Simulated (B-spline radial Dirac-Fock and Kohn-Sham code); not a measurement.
Method: Dirac-Fock ΔSCF + Breit + QED. Computed with an atomic code on a B-spline grid. Free atoms and ions in their tabulated ground configurations, energies from the vacuum level.

Q: Order these levels by binding energy, lowest first.
A. Db⁴⁺ 5f7/2
B. Sg²⁺ 5f5/2
C. Pa⁵⁺ 6s
D. V³⁺ 3d
E. Ra²⁺ 6s
F. Pt⁺ 4f5/2

A: D (44.53 eV), E (54.94 eV), B (56.24 eV), A (68.54 eV), F (89.53 eV), C (105.2 eV).
